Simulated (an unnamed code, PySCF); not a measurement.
Atom: barium atom, Ba (charge 0, singlet).

Wanted: ionisation energy (to the doublet state of charge +1; each state is the SCF solution reached for its spin; for the singlet the Hartree-Fock reference is unstable and T1 is 0.017), in eV. Correlated levels leave the core frozen; radicals and triplets are spin-unrestricted; no spin-orbit term is included. The frozen core is the preceding noble-gas configuration, with the filled d and f shells of earlier blocks. The outer core of K, Ca and their heavier congeners is not correlated, a term that matters for these elements. Past Kr the def2 sets carry scalar-relativistic core potentials. CBS(X,Y): correlation extrapolated as X^-3; Hartree-Fock from the larger set.

```tsv
level	program	ionisation energy (eV)
PBE/def2-TZVPD	unnamed code	5.19
BHLYP/def2-TZVPD	unnamed code	5.03
CAM-B3LYP/def2-TZVPD	unnamed code	5.14
MP2/def2-QZVPPD	unnamed code	4.73
RI-MP2/CBS(def2-TZVPPD,def2-QZVPPD)	unnamed code	4.78
SCS-MP2/def2-SVPD	unnamed code	4.69
SCS-MP2/def2-QZVPPD	unnamed code	4.82
CCSD(T)/def2-SVPD	unnamed code	4.82
CCSD(T)/def2-TZVPPD	unnamed code	4.86
```

For comparison, minus the highest occupied orbital energy (PySCF): 4.26 eV at MN15/def2-TZVPD, 4.42 eV at HF/def2-TZVPD, 3.66 eV at PW6B95/def2-TZVPD.

The unnamed code is a program for electronic structure.
